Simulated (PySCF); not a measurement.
**C2H6Si2 (charge 0, multiplicity 1)**

Level of theory: B3LYP-D3(BJ)/def2-TZVP in PySCF. In this run the bonds changed from the drawn structure [SiH3]C1=[SiH]C1.

```yaml
HOMO: -6.24 eV
dipole_moment: 1.58 D
LUMO: -3.09 eV
HOMO–LUMO gap: 3.14 eV
total_energy: -658.8218 Ha
cost: about 40 core-seconds (a rough figure)
```

Bonds (Å): Si1–C2 1.875, Si1–H5 1.483, Si1–H6 1.484, Si1–H7 1.483, C2–Si3 1.897, C2–C4 1.346, Si3–H8 1.528, C4–H9 1.090, C4–H10 1.087. Bond angles (°): C2–Si1–H5 110.2, C2–Si1–H6 110.2, C2–Si1–H7 110.2, H5–Si1–H6 109.2, H5–Si1–H7 107.8, H6–Si1–H7 109.2, Si1–C2–Si3 119.3, Si1–C2–C4 119.8, Si3–C2–C4 120.9, C2–Si3–H8 94.4, C2–C4–H9 122.8, C2–C4–H10 121.6, H9–C4–H10 115.5.
